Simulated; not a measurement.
Results of a calculation; reference values are marked as such.
H I, configuration 1s1.

Code: a radial shooting solver on a logarithmic mesh with Libxc functionals. Model: scalar-relativistic Kohn-Sham, r2SCAN, spin-polarised, spherical densities, finite nucleus; open shells are filled with parallel spins first; meta-GGA in the generalised Kohn-Sham scheme; Gaussian nuclear charge, rms radius 0.8783 fm.

Energy parts (eV):
| part | energy |
|---|---|
| total | -13.611 |
| kinetic | 13.611 |
| electron-nucleus | -27.212 |
| Hartree | 8.445 |
| exchange-correlation | -8.455 |

Orbitals (lengths in bohr, moments of r in powers of bohr; r(90%) holds 90 % of the orbital's charge):
orbital  occ.  eigenvalue (eV)    <r>  <1/r>  r(90%)
1s up       1          -8.0259  1.517  1.000    2.71

The highest occupied level is 1s up at -8.026 eV. Summed over all electrons, <r^2> = 3.105 bohr^2, which gives a Langevin (diamagnetic) susceptibility term of -2.46 x 10^-6 cm^3/mol.

The run behind this took 0.05 s of wall time on one thread (processor not recorded).
